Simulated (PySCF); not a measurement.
**Trend along the sixth-period p block: MCd molecules**

PBE0 with double-zeta basis sets in PySCF, for the lowest determinant that a PBE0 search found; no spin–orbit coupling. De refers to high-spin ground-configuration atoms. A positive dipole means M(−)Cd(+).

```tsv
M	basis	state (unpaired electrons)	Re (Å)	ωe (cm⁻¹)	De (eV)	μ (D)
Tl	def2-SVP	doublet (π ↑)	3.097	70.0	0.26	0.40
Pb	def2-SVP	triplet (π ↑↑)	2.905	103	0.55	1.85
Bi	def2-SVP	quartet (σ ↑, π ↑↑)	3.130	68.9	0.20	0.17
At	def2-SVP	doublet (σ ↑)	2.799	145	1.11	2.78
```

The shortest bond is that of CdAt (2.799 Å), the longest that of CdBi (3.130 Å).

The state changes along the series, so neighbouring rows are not always alike in their bonding.

Weak bonds: CdBi, TlCd. Basis-set superposition, not corrected here, can be much of De in a small basis, most of all at correlated wavefunction levels. Functionals without a dispersion term scatter widely for such bonds, and LDA overbinds them. These are scalar-relativistic numbers at best; spin–orbit coupling would shift them, the dissociation energy most. States were picked by a PBE0 search and need not be the measured ground states.
